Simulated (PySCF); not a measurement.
## Finite-field polarisability of Tc+ (technetium, charge +1)

[Kr] 4d5 5s1, high-spin 7S determinant. Calculation: PySCF 2.14, in aug-cc-pwCVTZ-DK (11s10p8d4f3g, 136 functions); the spin-free X2C one-electron Hamiltonian (Gaussian nucleus). Frozen: [Kr]. Energy changes in a uniform field (μhartree):

```json
{"axis": "x", "F (au)": "0.0021", "HF": "-103.321", "MP2": "-89.296", "CCSD": "-91.696", "CCSD(T)": "-91.117"}
{"axis": "x", "F (au)": "0.0042", "HF": "-413.146", "MP2": "-357.199", "CCSD": "-366.744", "CCSD(T)": "-364.434"}
```

Q: Derive α along x at CCSD(T) from the two fields.

A: With ΔE = −αF²/2 − γF⁴/24, α = −(16 ΔE(F) − ΔE(2F))/(6F²) = 41.32 bohr³.

Q: And the mean polarisability at each level?

A: HF 46.86, MP2 40.50, CCSD 41.59, CCSD(T) 41.32 bohr³.
